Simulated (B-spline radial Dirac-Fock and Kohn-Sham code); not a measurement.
## Magnetic form factor of the 4f shell of Po²⁹⁺

System: Po²⁹⁺ in the configuration [Kr] 4d10 4f9.

Input file task.json (cfg lists n, l and occupation; rrms is the nuclear radius in fm):

```json
{"items": [{
  "Z": 84,
  "q": 29,
  "cfg": [[1, 0, 2], [2, 0, 2], [2, 1, 6], [3, 0, 2], [3, 1, 6], [3, 2, 10], [4, 0, 2], [4, 1, 6], [4, 2, 10], [4, 3, 9]],
  "A": 209,
  "rrms": 5.5628,
  "do": ["scatter"],
  "s": [0.0, 0.05, 0.1, 0.15, 0.2, 0.25, 0.3, 0.35, 0.4, 0.45, 0.5, 0.6, 0.7, 0.8, 0.9, 1.0, 1.1, 1.2, 1.4, 1.6, 1.8, 2.0, 2.5, 3.0, 3.5, 4.0, 5.0, 6.0],
  "pz": [0, 0.1, 0.14, 0.19, 0.25, 0.34, 0.47, 0.64, 0.87, 1.2, 1.6, 2.2, 3.0, 4.0, 5.5, 7.5, 10.0, 14.0, 19.0, 26.0, 35.0],
  "hv_scatter": [1000, 2000, 5000, 8047.8, 10000, 100000, 500000, 1000000]
}]}
```

Launch: `python xray_run.py task.json out`

These are calculated numbers from a B-spline atomic structure program; the model is Dirac-Fock orbitals of the configuration average with a finite nucleus. ⟨j_K⟩ is the integral of the 4f radial density with the spherical Bessel function j_K(4πsr), s = sin θ/λ.

Hund's rules give S = 5/2, L = 5, J = 15/2 for 4f9, so g = 1.333, and the dipole approximation is F = ⟨j0⟩ + C₂⟨j2⟩ with C₂ = (2 − g)/g = 0.500.

```csv
s (Å⁻¹),⟨j0⟩,⟨j2⟩,⟨j4⟩,⟨j6⟩,F (dipole)
0,1.0000,0.0000,0.0000,0.0000,1.0000
0.05,0.9969,0.0012,0.0000,0.0000,0.9975
0.1,0.9878,0.0049,0.0000,0.0000,0.9902
0.15,0.9728,0.0108,0.0000,0.0000,0.9782
0.2,0.9521,0.0190,0.0001,0.0000,0.9616
0.25,0.9261,0.0291,0.0004,0.0000,0.9407
0.3,0.8954,0.0409,0.0007,0.0000,0.9158
0.35,0.8603,0.0541,0.0013,0.0000,0.8874
0.4,0.8216,0.0684,0.0021,0.0000,0.8558
0.45,0.7797,0.0835,0.0033,0.0001,0.8215
0.5,0.7354,0.0990,0.0049,0.0002,0.7849
0.6,0.6419,0.1301,0.0092,0.0004,0.7069
0.7,0.5460,0.1591,0.0154,0.0010,0.6256
0.8,0.4522,0.1842,0.0234,0.0019,0.5443
0.9,0.3638,0.2039,0.0330,0.0034,0.4658
1,0.2835,0.2174,0.0438,0.0055,0.3923
1.1,0.2129,0.2248,0.0552,0.0084,0.3252
1.2,0.1525,0.2261,0.0666,0.0119,0.2656
1.4,0.0620,0.2141,0.0876,0.0211,0.1691
1.6,0.0065,0.1885,0.1033,0.0320,0.1008
```

Radial moments of the shell: ⟨r²⟩ = 0.1666, ⟨r⁴⟩ = 0.04613, ⟨r⁶⟩ = 0.01930 in powers of bohr.
